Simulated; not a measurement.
The numbers below are computed, except where a source is named.
Sg3+, configuration [Xe] 4f14 5d10 5f14 6s1 6p6 6d3 7d1 (not the ground configuration).

Code: a radial shooting solver on a logarithmic mesh with Libxc functionals. Model: scalar-relativistic Kohn-Sham, r2SCAN, spin-unpolarised, spherical densities, finite nucleus; meta-GGA in the generalised Kohn-Sham scheme; Fermi nuclear charge, rms radius 5.97 fm (estimated from 0.836 A^(1/3) + 0.57 fm).

Energy parts (eV):
| part | energy |
|---|---|
| total | -1100794.19 |
| kinetic | 1394657.76 |
| electron-nucleus | -2874087.32 |
| Hartree | 395303.00 |
| exchange-correlation | -16667.63 |

Orbitals (lengths in bohr, moments of r in powers of bohr; r(90%) holds 90 % of the orbital's charge):
| orbital | occ. | eigenvalue (eV) | r(90%) | <r^2> | <r^4> | <r> |
|---|---|---|---|---|---|---|
| 1s | 2 | -165910.8 | 0.0205 | 0.0001702 | 8.802e-08 | 0.01087 |
| 2s | 2 | -32960.46 | 0.0718 | 0.002492 | 0.00001112 | 0.04557 |
| 2p | 6 | -25695.91 | 0.0734 | 0.002455 | 0.00001217 | 0.04465 |
| 3s | 2 | -8736.286 | 0.174 | 0.01607 | 0.0003922 | 0.1183 |
| 3p | 6 | -6775.473 | 0.189 | 0.01853 | 0.0005381 | 0.1262 |
| 3d | 10 | -5437.519 | 0.179 | 0.01570 | 0.0004281 | 0.1160 |
| 4s | 2 | -2448.124 | 0.361 | 0.07220 | 0.007421 | 0.2529 |
| 4p | 6 | -1810.550 | 0.402 | 0.08850 | 0.01133 | 0.2792 |
| 4d | 10 | -1298.255 | 0.425 | 0.09557 | 0.01386 | 0.2884 |
| 4f | 14 | -801.6304 | 0.421 | 0.08823 | 0.01326 | 0.2762 |
| 5s | 2 | -624.4452 | 0.714 | 0.2880 | 0.1152 | 0.5077 |
| 5p | 6 | -417.6817 | 0.822 | 0.3774 | 0.2012 | 0.5801 |
| 5d | 10 | -236.2771 | 0.955 | 0.4954 | 0.3638 | 0.6611 |
| 5f | 14 | -69.0307 | 1.30 | 0.8477 | 1.284 | 0.8482 |
| 6s | 1 | -130.0170 | 1.52 | 1.289 | 2.348 | 1.075 |
| 6p | 6 | -77.8075 | 1.90 | 1.981 | 5.672 | 1.331 |
| 6d | 3 | -35.3330 | 2.71 | 3.866 | 23.28 | 1.846 |
| 6f | 0 | -12.2231 | 5.94 | 18.35 | 512.4 | 4.033 |
| 7s | 0 | -33.5808 | 3.48 | 6.706 | 63.81 | 2.454 |
| 7p | 0 | -22.7054 | 4.55 | 11.48 | 185.2 | 3.216 |
| 7d | 1 | -13.9603 | 6.32 | 22.48 | 696.3 | 4.505 |

The highest occupied level is 7d at -13.960 eV. The configuration is held as typed, so some empty levels lie below it. The density falls to 0.001 e/bohr^3 at r = 4.83 bohr. The electron density at the nucleus is 2.34e+07 e/bohr^3 (large components only). Summed over all electrons, <r^2> = 70.11 bohr^2, which gives a Langevin (diamagnetic) susceptibility term of -55.5 x 10^-6 cm^3/mol.

Timing: the run behind this needed 0.24 s on one thread (processor not recorded).
